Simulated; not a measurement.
## Molecular dynamics of H7NO3Si2

input.yaml

```yaml
crystal:
  periodic: [false, false, false]
  atoms:
    - { symbol: Si, position_ang: [-0.143145, 0.048173, 0.010835] }
    - { symbol: O, position_ang: [0.53329, -0.027642, 1.528466] }
    - { symbol: H, position_ang: [0.012181, 0.351379, 2.245575] }
    - { symbol: O, position_ang: [1.100836, -0.362312, -0.999162] }
    - { symbol: H, position_ang: [1.829584, -0.841408, -0.586868] }
    - { symbol: "N", position_ang: [-0.822224, 1.565298, -0.37613] }
    - { symbol: H, position_ang: [-1.731833, 1.587629, -0.824352] }
    - { symbol: H, position_ang: [-0.232556, 2.330967, -0.683768] }
    - { symbol: O, position_ang: [-1.408807, -1.017163, -0.09377] }
    - { symbol: Si, position_ang: [-1.860303, -2.543393, 0.377982] }
    - { symbol: H, position_ang: [-2.327579, -2.534933, 1.795538] }
    - { symbol: H, position_ang: [-2.976413, -2.997397, -0.494809] }
    - { symbol: H, position_ang: [-0.719433, -3.4985, 0.257765] }
basis:
  gaussian: { orbitals: def2-SVP }
hamiltonian:
  xc: b3lyp
  dispersion: d4
md:
  timestep: 1.0
  n_steps: 300
  ensemble: nve
  temperature: 300.0
  initial_velocities: maxwell_boltzmann
  seed: 680993
```

Launched with:

```bash
$ dft run input.yaml --threads 4 --pin off --max-ram 5120MiB --backend cpu --events-out ev --progress --plain --runs-dir out
```

It starts from a relaxed structure.

Output, in part (step lines, the closing report, with atoms numbered from 0):

```
md step     0: t =     0.00 fs  T =   300.0 K  F+E_penalty+E_count = -23496.67407285 eV  E_kin = 0.426558 eV  conserved = -23496.24751486 eV  (26 SCF iters)
[... lines left out ...]
Total energy: -23496.47030000 eV, -863.4793570456 hartree
Atom 0 at    -0.127827     0.021954     0.089066 Å, force     0.897080     0.446497    -0.514042 eV/Å
Atom 1 at     0.518450     0.275792     1.602505 Å, force    -0.119718     0.472210     0.073818 eV/Å
Atom 2 at     0.486103     1.247981     1.738436 Å, force     0.085111    -0.740904     0.114803 eV/Å
Atom 3 at     1.106792    -0.400359    -0.971914 Å, force    -0.481527    -0.092387     0.339859 eV/Å
Atom 4 at     1.821256    -0.976250    -0.663033 Å, force    -0.223223     0.196177     0.066088 eV/Å
Atom 5 at    -0.779872     1.512177    -0.445738 Å, force     0.957896    -0.632693     0.789158 eV/Å
Atom 6 at    -1.756148     1.611061    -0.487645 Å, force    -1.633118     0.137750    -0.068407 eV/Å
Atom 7 at    -0.340520     1.999335    -1.184135 Å, force     0.638758     0.651280    -0.983900 eV/Å
Atom 8 at    -1.351301    -1.059382     0.130932 Å, force    -0.055980    -0.788016     0.178443 eV/Å
Atom 9 at    -1.923117    -2.626610     0.206708 Å, force    -0.487570     0.540890    -0.553582 eV/Å
Atom 10 at    -1.852088    -3.154756     1.566882 Å, force     0.102755    -0.174128     0.542714 eV/Å
Atom 11 at    -3.383429    -2.533369    -0.181076 Å, force     0.425655    -0.194862    -0.007946 eV/Å
Atom 12 at    -1.158143    -3.551113    -0.694808 Å, force    -0.106120     0.178187     0.022993 eV/Å
Dipole moment:    -0.002396     0.101121    -0.099651 e Å
```

The steps, from the saved trajectory:

```
time (fs)  T (K)  potential energy less start (eV)  conserved less start (meV/atom)
        0    300                             0.000                             0.00
       10    138                             0.239                             0.62
       20    187                             0.169                             0.59
       30    162                             0.204                             0.58
       40    127                             0.257                             0.83
       50    191                             0.159                             0.37
       60    203                             0.139                             0.12
       70    136                             0.241                             0.59
       80    145                             0.228                             0.53
       90    139                             0.238                             0.74
      100    126                             0.255                             0.60
      110    205                             0.136                             0.10
      120    161                             0.204                             0.45
      130    125                             0.257                             0.59
      140    127                             0.255                             0.66
      150    111                             0.278                             0.69
      160    106                             0.281                             0.38
      170    163                             0.198                             0.23
      180    122                             0.258                             0.38
      190    144                             0.230                             0.62
      200    139                             0.240                             0.84
      210    156                             0.210                             0.42
      220    177                             0.177                             0.19
      230    136                             0.240                             0.52
      240    136                             0.239                             0.48
      250    125                             0.259                             0.80
      260    151                             0.220                             0.63
      270    178                             0.177                             0.22
      280    153                             0.215                             0.43
      290    152                             0.214                             0.35
      300    162                             0.204                             0.55
```

The run went to its last step. The conserved energy stayed within 0.97 meV per atom of its start (net change 0.55 meV per atom), so the integration is sound. Over the second half the temperature averaged 0.48 of the 300 K drawn at the start: a run that starts near a minimum puts about half its kinetic energy into the potential. A run of 0.3 ps of so small a system gives no equilibrium averages.

The same pairs are bonded in the first frame and the last. Pairs count as bonded within 1.25 times the sum of covalent radii (0.12 Å more for H–H).

Last frame:

```xyz
13
Properties=species:S:1:pos:R:3
Si -0.128 0.022 0.089
O 0.518 0.276 1.603
H 0.486 1.248 1.738
O 1.107 -0.400 -0.972
H 1.821 -0.976 -0.663
N -0.780 1.512 -0.446
H -1.756 1.611 -0.488
H -0.341 1.999 -1.184
O -1.351 -1.059 0.131
Si -1.923 -2.627 0.207
H -1.852 -3.155 1.567
H -3.383 -2.533 -0.181
H -1.158 -3.551 -0.695
```

Run time: 10 min on 4 threads of Arm Neoverse V1 (shared host), peak memory 0.33 GiB.
